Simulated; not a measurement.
The californium ion Cf51+, 47 electrons, occupied as [Kr] 4d10 6s1 (not the ground configuration).

All-electron calculation, scalar-relativistic Kohn-Sham, LDA (Slater exchange, Perdew-Wang correlation), spin-polarised, spherical densities, finite nucleus; open shells are filled with parallel spins first (spin-orbit coupling, left out, can overturn this in heavy ions); Fermi nuclear charge, rms radius 5.84 fm (estimated from 0.836 A^(1/3) + 0.57 fm). Program: a radial shooting solver on a logarithmic mesh with Libxc functionals.

Energy parts (Ry):
part                        energy
total                  -62114.0811
kinetic                 75803.4415
electron-nucleus      -150213.4298
Hartree                 13107.5120
exchange-correlation     -811.6048

Orbitals (lengths in bohr, moments of r in powers of bohr; <r^-3> diverges for s and p1/2):
\begin{tabular}{lrrrr}
orbital & occ. & eigenvalue (Ry) & <r^-3> & <r> \\ \hline
1s up & 1 & -10138.00 & - & 0.01241 \\
1s down & 1 & -10137.97 & - & 0.01241 \\
2s up & 1 & -2094.611 & - & 0.05202 \\
2s down & 1 & -2094.593 & - & 0.05202 \\
2p up & 3 & -1735.418 & 62390 & 0.04937 \\
2p down & 3 & -1735.401 & 62390 & 0.04937 \\
3s up & 1 & -676.0514 & - & 0.1336 \\
3s down & 1 & -676.0321 & - & 0.1336 \\
3p up & 3 & -577.2213 & 15810 & 0.1388 \\
3p down & 3 & -577.2017 & 15810 & 0.1388 \\
3d up & 5 & -500.6950 & 1651 & 0.1265 \\
3d down & 5 & -500.6766 & 1651 & 0.1265 \\
4s up & 1 & -296.2751 & - & 0.2730 \\
4s down & 1 & -296.2443 & - & 0.2729 \\
4p up & 3 & -261.1485 & 5129 & 0.2903 \\
4p down & 3 & -261.1142 & 5130 & 0.2903 \\
4d up & 5 & -231.0371 & 525.4 & 0.2905 \\
4d down & 5 & -231.0010 & 525.6 & 0.2905 \\
6s up & 1 & -104.6585 & - & 0.7442 \\
6s down & 0 & -104.0167 & - & 0.7441 \\
\end{tabular}

The highest occupied level is 6s up at -1424.0 eV. The spin density at the nucleus is 11746 e/bohr^3 (1s 34, 2s 8, 3s 0, 4s -5, 6s 11708).

The calculation behind this took 0.18 s on one thread (processor not recorded).
